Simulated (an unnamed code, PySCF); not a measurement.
C$_{2}$H$_{8}$Al$_{2}$O$_{2}$S, singlet, at the geometry of the source list. Base run: CASSCF(2,4)/STO-3G (PySCF).

Input for PySCF:
```python
from pyscf import gto, scf, mcscf
import numpy

mol = gto.Mole()
mol.atom = '''
    Al   -1.029300   -0.117500   -0.292100
    C    -0.748500    1.153000    1.220400
    C    -2.742200   -0.868000   -0.959400
    S     0.644200   -0.822600   -1.548000
    Al    2.385100   -0.278300   -0.327500
    O     2.590400   -1.054600    1.108400
    O     3.449300    0.825400   -0.927600
    H     0.316900    1.343500    1.414100
    H    -1.219400    2.125200    1.037600
    H    -1.184100    0.779700    2.152900
    H    -2.959000   -1.866000   -0.566100
    H    -3.598300   -0.237200   -0.703100
    H    -2.718700   -0.965100   -2.049900
    H     2.903600   -1.477000    1.894200
    H     3.909900    1.459400   -1.453900
'''
mol.basis = 'sto-3g'
mol.charge = 0
mol.spin = 0
mol.verbose = 3
mol.build()

mf = scf.RHF(mol)
mf.kernel()
mc = mcscf.CASSCF(mf, 4, 2)
mc.fix_spin_(ss=0.0)
mc.kernel()
occ = numpy.linalg.eigvalsh(mc.fcisolver.make_rdm1(mc.ci, mc.ncas, mc.nelecas))[::-1]
ss = mc.fcisolver.spin_square(mc.ci, mc.ncas, mc.nelecas)[0]
print('natural occupations', occ.round(4), ' <S^2>', round(ss, 4))
```

Programs used: unnamed code, PySCF; a row that names a program was run with it.

The base run was repeated with changes; each row names its change, and settings that it needs were set with it.

| change | ΔE vs base (mEh) | natural occupations | <S^2> of the state |
|---|---|---|---|
| base | 0.000 | 1.98 0.02 0.00 0.00 | 0.00 |
| orbitals = fixed (CASCI); correction = SC-NEVPT2 | -239.4 | 2.00 0.00 0.00 0.00 | 0.00 |
| conv_tol = 1e-5 | 0.001 | 1.98 0.02 0.00 0.00 | 0.00 |
| orbitals = fixed (CASCI) | ? | 2.00 0.00 0.00 0.00 | 0.00 |
| correction = SC-NEVPT2 | -239.9 | 1.98 0.02 0.00 0.00 | 0.00 |
| active space = 2 electrons, 3 orbitals | -0.414 | 1.98 0.02 0.00 | 0.00 |
| code = unnamed; correction = SC-NEVPT2, all electrons | ? | - | - |
| active space = 8 electrons, 7 orbitals | -23.568 | 2.00 1.99 1.98 1.97 0.03 0.02 0.01 | 0.00 |
| code = unnamed | -3.452 | - | - |
| active space = 4 electrons, 6 orbitals | ? | ? | 0.00 |
| start = MP2 natural orbitals | 0.000 | 1.98 0.02 0.00 0.00 | 0.00 |

### Question
Fill in the missing entries.

### Answer

- orbitals = fixed (CASCI), ΔE vs base (mEh): 10.369
- code = unnamed; correction = SC-NEVPT2, all electrons, ΔE vs base (mEh): -241.3
- active space = 4 electrons, 6 orbitals, ΔE vs base (mEh): -16.088
- active space = 4 electrons, 6 orbitals, natural occupations: 1.98 1.97 0.02 0.02 0.00 0.00

Active orbitals are taken around the Fermi level unless the row says otherwise; CASSCF can end in different local minima, and two programs can end on different orbitals. State-averaged rows give the lowest state.
